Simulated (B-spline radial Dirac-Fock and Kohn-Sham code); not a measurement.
## Kohn-Sham estimates against Dirac-Fock for the levels of Np³²⁺

System: neptunium as Np³²⁺ in the configuration [Kr] 4d10 4f14 5s1.

The density-functional columns are spherical, spin-unpolarised Dirac-Kohn-Sham results without Breit or QED terms: −ε is minus the orbital energy of the initial state and ΔSCF the difference of two total energies. The reference in the last column comes from Dirac-Fock ΔSCF + Breit + QED. All numbers are from a radial finite-basis atomic code, in eV; a selection of levels is shown. The Kohn-Sham columns are given as differences from the reference. For the 1s level of heavy atoms much of the gap between ΔSCF and the reference is the Breit and QED part, -764.0 eV here; for other levels the error of the functional can be larger.

```
level  LDA −ε − DF  LDA ΔSCF − DF  Dirac-Fock
   1s        -38.9         +763.0    119669.1
   2s       -199.3          -31.3     23416.9
2p1/2       -123.9          +92.0     22589.0
2p3/2       -167.4           +2.5     18593.7
   3s       -129.0          -67.7      6702.1
3p1/2       -104.0          -38.5      6328.8
3p3/2       -106.0          -48.1      5394.2
3d3/2        -82.0          -14.7      4810.3
3d5/2        -85.2          -20.5      4623.9
4p1/2        -64.9          -31.3      2253.3
4p3/2        -64.0          -32.9      2000.5
4d3/2        -49.9          -18.4      1730.2
4d5/2        -49.9          -19.2      1683.1
4f5/2        -31.4           +0.7      1328.3
4f7/2        -32.1           -0.2      1316.0
   5s         -8.0          +10.9      1146.8
```

For the outermost level NIST gives 1170 ± 60 eV (theoretical); the differences from it are LDA −ε -31.17, LDA ΔSCF -12.33, Dirac-Fock -23.20 eV.

Values without a named source are computed, but for edge energies of neutral atoms, which are taken from tables.
